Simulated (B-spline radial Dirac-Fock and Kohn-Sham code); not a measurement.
Model: Dirac-Fock (average of configuration) total-energy differences with a finite nucleus, the Breit interaction including its frequency dependence, and self-energy and vacuum-polarisation corrections. Program: a radial atomic solver. Free atoms and ions in their tabulated ground configurations, energies from the vacuum level.

Question: Order these levels by binding energy, lowest first.
A. Np²⁺ 4d3/2
B. Th⁷⁺ 4d3/2
C. Po⁺ 4s
D. Og 5s
E. Yb⁴⁺ 4s
F. Cf⁶⁺ 4d5/2

Answer: E (555.2 eV), B (809.6 eV), A (834.8 eV), C (1012.2 eV), F (1034.9 eV), D (1066.8 eV).

Values without a named source are computed, but for edge energies of neutral atoms, which are taken from tables.
